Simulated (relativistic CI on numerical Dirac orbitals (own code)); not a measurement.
Inner-shell lines of V VII

Computed by Dirac-Coulomb-Breit CI, separate exchange-only KLI orbitals for each configuration, model QED, valence Slater integrals scaled by 0.9 (own radial code, finite nucleus).

CI space (outside the closed core 2s2 2p6): 1s²3s²3p⁵, 1s3s²3p⁶, 1s3s²3p⁵4p, 1s3s3p⁶4p, 1s²3s3p⁶. Levels of other configurations are missing.

The table holds the strongest lines. The upper levels have an inner-shell vacancy. Auger decay, open to those above the ionisation limit, is not computed, and radiative decays to configurations outside the model are missing too. Absolute energies can be off by a few tenths of a per cent, so close lines can change order. LS names give the leading component, which can be well under half, for lower levels too. Brackets number the levels in order of energy.

| E (eV) | Upper | Lower | A (s⁻¹) | gA (s⁻¹) |
| --- | --- | --- | --- | --- |
| 5436.3 | 1s3s²3p⁶ ²S1/2 [4] | 1s²3s²3p⁵ ²P°1/2 [2] | 1.88e+13 | 3.76e+13 |
| 5437.3 | 1s3s²3p⁶ ²S1/2 [4] | 1s²3s²3p⁵ ²P°3/2 [1] | 3.72e+13 | 7.44e+13 |
| 5528.2 | 1s3s²3p⁵4p ⁴D3/2 [8] | 1s²3s²3p⁵ ²P°1/2 [2] | 7.66e+10 | 3.06e+11 |
| 5528.3 | 1s3s²3p⁵4p ²S1/2 [9] | 1s²3s²3p⁵ ²P°1/2 [2] | 6.67e+11 | 1.33e+12 |
| 5528.7 | 1s3s3p⁶4p ⁴P°1/2 [23] | 1s²3s3p⁶ ²S1/2 [3] | 3.54e+10 | 7.07e+10 |
| 5528.7 | 1s3s3p⁶4p ⁴P°3/2 [24] | 1s²3s3p⁶ ²S1/2 [3] | 1.27e+11 | 5.06e+11 |
| 5528.9 | 1s3s²3p⁵4p ⁴D5/2 [7] | 1s²3s²3p⁵ ²P°3/2 [1] | 7.11e+11 | 4.27e+12 |
| 5529.1 | 1s3s²3p⁵4p ²P3/2 [13] | 1s²3s²3p⁵ ²P°1/2 [2] | 6.89e+10 | 2.76e+11 |
| 5529.2 | 1s3s²3p⁵4p ⁴D3/2 [8] | 1s²3s²3p⁵ ²P°3/2 [1] | 2.17e+11 | 8.69e+11 |
| 5529.2 | 1s3s²3p⁵4p ²D3/2 [14] | 1s²3s²3p⁵ ²P°1/2 [2] | 1.05e+12 | 4.19e+12 |
| 5529.2 | 1s3s²3p⁵4p ²S1/2 [9] | 1s²3s²3p⁵ ²P°3/2 [1] | 5.42e+12 | 1.08e+13 |
| 5529.4 | 1s3s²3p⁵4p ⁴P1/2 [15] | 1s²3s²3p⁵ ²P°1/2 [2] | 1.75e+11 | 3.50e+11 |
| 5529.5 | 1s3s²3p⁵4p ⁴D1/2 [10] | 1s²3s²3p⁵ ²P°3/2 [1] | 2.26e+11 | 4.52e+11 |
| 5529.6 | 1s3s²3p⁵4p ²D5/2 [11] | 1s²3s²3p⁵ ²P°3/2 [1] | 4.36e+12 | 2.62e+13 |
| 5529.7 | 1s3s3p⁶4p ²P°3/2 [26] | 1s²3s3p⁶ ²S1/2 [3] | 5.31e+12 | 2.12e+13 |
| 5529.8 | 1s3s3p⁶4p ²P°1/2 [27] | 1s²3s3p⁶ ²S1/2 [3] | 5.48e+12 | 1.10e+13 |
| 5529.8 | 1s3s²3p⁵4p ⁴P3/2 [16] | 1s²3s²3p⁵ ²P°1/2 [2] | 1.69e+12 | 6.76e+12 |
| 5529.9 | 1s3s²3p⁵4p ²P1/2 [17] | 1s²3s²3p⁵ ²P°1/2 [2] | 2.84e+12 | 5.68e+12 |
| 5530.0 | 1s3s²3p⁵4p ⁴P5/2 [12] | 1s²3s²3p⁵ ²P°3/2 [1] | 1.29e+12 | 7.77e+12 |
| 5530.0 | 1s3s²3p⁵4p ²P3/2 [13] | 1s²3s²3p⁵ ²P°3/2 [1] | 3.45e+12 | 1.38e+13 |
| 5530.2 | 1s3s²3p⁵4p ²D3/2 [14] | 1s²3s²3p⁵ ²P°3/2 [1] | 1.94e+12 | 7.78e+12 |
| 5530.3 | 1s3s²3p⁵4p ²D3/2 [18] | 1s²3s²3p⁵ ²P°1/2 [2] | 2.96e+12 | 1.19e+13 |
| 5530.4 | 1s3s²3p⁵4p ⁴P1/2 [15] | 1s²3s²3p⁵ ²P°3/2 [1] | 4.07e+11 | 8.14e+11 |
| 5530.8 | 1s3s²3p⁵4p ⁴P3/2 [16] | 1s²3s²3p⁵ ²P°3/2 [1] | 1.89e+11 | 7.55e+11 |
| 5530.8 | 1s3s²3p⁵4p ²P1/2 [17] | 1s²3s²3p⁵ ²P°3/2 [1] | 6.07e+10 | 1.21e+11 |
| 5531.2 | 1s3s²3p⁵4p ²P1/2 [20] | 1s²3s²3p⁵ ²P°1/2 [2] | 2.98e+12 | 5.95e+12 |
| 5531.2 | 1s3s²3p⁵4p ²P3/2 [21] | 1s²3s²3p⁵ ²P°1/2 [2] | 1.17e+12 | 4.66e+12 |
| 5531.3 | 1s3s²3p⁵4p ²D3/2 [18] | 1s²3s²3p⁵ ²P°3/2 [1] | 1.29e+11 | 5.15e+11 |
| 5531.6 | 1s3s²3p⁵4p ²D5/2 [19] | 1s²3s²3p⁵ ²P°3/2 [1] | 6.39e+11 | 3.83e+12 |
| 5532.0 | 1s3s3p⁶4p ²P°1/2 [28] | 1s²3s3p⁶ ²S1/2 [3] | 1.45e+12 | 2.91e+12 |
| 5532.1 | 1s3s²3p⁵4p ²P1/2 [20] | 1s²3s²3p⁵ ²P°3/2 [1] | 7.38e+11 | 1.48e+12 |
| 5532.2 | 1s3s²3p⁵4p ²P3/2 [21] | 1s²3s²3p⁵ ²P°3/2 [1] | 1.12e+12 | 4.47e+12 |
| 5532.3 | 1s3s3p⁶4p ²P°3/2 [29] | 1s²3s3p⁶ ²S1/2 [3] | 1.52e+12 | 6.07e+12 |
| 5533.5 | 1s3s²3p⁵4p ²S1/2 [22] | 1s²3s²3p⁵ ²P°1/2 [2] | 5.61e+11 | 1.12e+12 |
| 5534.5 | 1s3s²3p⁵4p ²S1/2 [22] | 1s²3s²3p⁵ ²P°3/2 [1] | 5.61e+11 | 1.12e+12 |

The calculation behind this took 0.19 s on one thread (processor not recorded).
